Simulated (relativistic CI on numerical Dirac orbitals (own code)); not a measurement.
**Inner-shell lines of In³⁴⁺**

Method of calculation: Dirac-Coulomb-Breit CI, separate exchange-only KLI orbitals for each configuration, a model potential for QED, unscaled Slater integrals (own radial code, finite nucleus).

CI space (outside the closed core 1s2 2s2): 2p⁶3s²3p³, 2p⁵3s²3p³3d, 2p⁵3s²3p³4s, 2p⁵3s²3p³4d, 2p⁶3s3p⁴, 2p⁵3s3p⁴4s. Levels of other configurations are missing.

The table holds the strongest lines. The upper levels have an inner-shell vacancy. Auger decay, open to those above the ionisation limit, is not computed, and radiative decays to configurations outside the model are missing too. Absolute energies can be off by a few tenths of a per cent, so close lines can change order. LS names give the leading component, which can be well under half, for lower levels too. Brackets number the levels in order of energy.

```csv
λ (Å),Upper,Lower,A (s⁻¹),gA (s⁻¹)
3.49279,2p⁵3s²3p³3d ⁴P3/2 [38],2p⁶3s²3p³ ²P°3/2 [1],1.80e+14,7.19e+14
3.49088,2p⁵3s²3p³3d ²F5/2 [41],2p⁶3s²3p³ ²P°3/2 [1],1.43e+14,8.57e+14
3.48686,2p⁵3s²3p³3d ²D5/2 [139],2p⁶3s²3p³ ²P°3/2 [5],2.81e+14,1.69e+15
3.4867,2p⁵3s²3p³3d ⁴P1/2 [48],2p⁶3s²3p³ ²P°3/2 [1],2.88e+14,5.76e+14
3.4862,2p⁵3s²3p³3d ²D3/2 [113],2p⁶3s²3p³ ²P°1/2 [4],1.73e+14,6.94e+14
3.48616,2p⁵3s²3p³3d ²F5/2 [97],2p⁶3s²3p³ ⁴S°3/2 [2],1.72e+14,1.03e+15
3.48601,2p⁵3s²3p³3d ²F7/2 [106],2p⁶3s²3p³ ²D°5/2 [3],1.21e+14,9.69e+14
3.48443,2p⁵3s²3p³3d ²D5/2 [107],2p⁶3s²3p³ ²D°5/2 [3],1.03e+14,6.16e+14
3.48429,2p⁵3s²3p³3d ²P1/2 [114],2p⁶3s²3p³ ²P°1/2 [4],3.18e+14,6.35e+14
3.48302,2p⁵3s²3p³3d ²P3/2 [108],2p⁶3s²3p³ ²D°5/2 [3],1.43e+14,5.73e+14
3.48123,2p⁵3s²3p³3d ²D5/2 [109],2p⁶3s²3p³ ²D°5/2 [3],1.66e+14,9.96e+14
3.47823,2p⁵3s²3p³3d ²D3/2 [141],2p⁶3s²3p³ ²P°3/2 [5],2.53e+14,1.01e+15
3.47668,2p⁵3s²3p³3d ²F7/2 [112],2p⁶3s²3p³ ²D°5/2 [3],1.19e+14,9.51e+14
3.31408,2p⁵3s²3p³3d ²D5/2 [175],2p⁶3s²3p³ ²D°5/2 [3],1.08e+14,6.47e+14
3.31021,2p⁵3s²3p³3d ⁴P5/2 [150],2p⁶3s²3p³ ²P°3/2 [1],1.66e+14,9.96e+14
3.30956,2p⁵3s²3p³3d ²F7/2 [177],2p⁶3s²3p³ ²D°5/2 [3],1.68e+14,1.34e+15
3.30924,2p⁵3s²3p³3d ²D3/2 [151],2p⁶3s²3p³ ²P°3/2 [1],1.59e+14,6.36e+14
3.29731,2p⁵3s²3p³3d ²P3/2 [213],2p⁶3s²3p³ ²P°3/2 [5],1.72e+14,6.90e+14
3.2953,2p⁵3s²3p³3d ²D5/2 [214],2p⁶3s²3p³ ²P°3/2 [5],1.88e+14,1.13e+15
2.76209,2p⁵3s²3p³4d ²F7/2 [339],2p⁶3s²3p³ ²D°5/2 [3],7.14e+13,5.71e+14
```

Timing: the run behind this needed 1.6 s of wall time on one thread (processor not recorded).
